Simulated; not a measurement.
Values are calculated unless marked as measured or tabulated.
The uranium ion U12+, 80 electrons, occupied as [Hg].

Level of theory: scalar-relativistic Kohn-Sham, PBE, spin-polarised, spherical densities, finite nucleus; Fermi nuclear charge, rms radius 5.8571 fm (a radial shooting solver on a logarithmic mesh with Libxc functionals).

Energy parts (hartree):
| part | energy |
|---|---|
| total | -27926.5437 |
| kinetic | 32802.2871 |
| electron-nucleus | -70107.5590 |
| Hartree | 9843.7940 |
| exchange-correlation | -465.0657 |

Orbitals (lengths in bohr, moments of r in powers of bohr):
orbital  occ.  eigenvalue (hartree)      <r^2>
1s          2             -4266.817  0.0002620
2s          2             -803.4436   0.003913
2p          6             -669.1792   0.003496
3s          2             -207.9704    0.02505
3p          6             -170.6702    0.02685
3d         10             -138.1819    0.02236
4s          2             -58.01655     0.1156
4p          6             -45.81473     0.1348
4d         10             -33.49628     0.1471
4f         14             -20.44856     0.1463
5s          2             -17.99236     0.4907
5p          6             -14.17040     0.6156
5d         10             -10.08643     0.8176
6s          2              -7.55703      1.882

The highest occupied level is 6s at -205.64 eV. For comparison, the ionisation energy in NIST's Atomic Spectra Database is 210 eV (theoretical). In exact Kohn-Sham theory the highest level is minus the ionisation energy; the functional's error, spin-orbit coupling or QED terms that a run lacks, the filling of open shells and the uncertainty of a tabulated value can all part the two. The electron density at the nucleus is 6.767e+06 e/bohr^3 (large components only). Summed over all electrons, <r^2> = 21.64 bohr^2, which gives a Langevin (diamagnetic) susceptibility term of -17.1 x 10^-6 cm^3/mol. The density falls to 0.001 e/bohr^3 at r = 2.41 bohr.

Beside tabulated values, note that scalar-relativistic runs lack spin-orbit coupling.

Timing: the run behind this took 0.32 s of wall time on one thread (processor not recorded).
